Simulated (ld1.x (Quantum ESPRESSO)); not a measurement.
# Pseudopotential generation for Dy: ultrasoft, LDA (PZ), scalar-relativistic.

- Element: dysprosium
- Generator: ld1.x (Quantum ESPRESSO) 7.5
- Type: ultrasoft
- Functional: LDA (PZ)
- Relativity: scalar-relativistic
- Frozen core: [Kr] 4d10
- Valence charge: 20
- Reference configuration: 4f10 5s2 5p6 5d0 6s2 6p0
- Partial waves: 5s (bound): rcut 2.10, rcutus 2.30 bohr; 6s (bound): rcut 2.10, rcutus 2.30 bohr; 5p (bound): rcut 2.10, rcutus 2.80 bohr; 6p (bound, empty): rcut 2.10, rcutus 2.80 bohr; 5d (bound, empty): rcut 2.10, rcutus 2.40 bohr; 5d channel at 4.5 Ry: rcut 2.10, rcutus 2.40 bohr; 4f (bound): rcut 0.90, rcutus 0.95 bohr; 4f channel at 5.1 Ry: rcut 0.90, rcutus 0.95 bohr
- Local potential: all-electron potential smoothed inside 2.75 bohr (lloc = -1)
- Core correction: a·sin(br)/r model core inside 0.60 bohr
- Augmentation charge: PSQ, inside the norm-conserving radii

All-electron outer shells of the reference configuration (LDA (PZ), scalar-relativistic, ld1.x):

| shell | level (eV) | outermost node (bohr) | outermost maximum (bohr) |
| --- | --- | --- | --- |
| 4p | -290.99 | 0.28 | 0.51 |
| 4d | -152.87 | 0.26 | 0.53 |
| 5s | -49.06 | 0.63 | 1.16 |
| 5p | -25.47 | 0.67 | 1.33 |
| 6s | -3.90 | 1.57 | 3.40 |
| 4f | -3.32 | – | 0.54 |
| 5d | -1.34 | 0.76 | 2.14 |
| 6p | -1.21 | 1.92 | 4.76 |

What the tests gave:

```json
{
 "Cutoffs needed": "230 Ry and over 300 Ry (the cutoffs (Ry, on a coarse ladder) from which the occupation-weighted sum of valence levels, in a spherical-Bessel basis at the reference potential, stays within 10 and 1 mRy of its value at 400 Ry)",
 "Ghost test": "no extra level below or beside the all-electron valence levels (s, p, d, f tested) (spherical-Bessel basis up to 400 Ry, 20 bohr box)",
 "Configuration tests": "1 of 9 tests not solved or not reliable; not counted: 4f10 5s2 5p6 5d0 6s0 6p1 (solver errors, printed error -3747 eV)",
 "Lowest eigenvalue of the overlap operator": "0.09 (p channel)",
 "Density cutoff estimated by the generator": "756 Ry"
}
```

Generation and tests took about 5.6 s on one core of a shared server CPU.
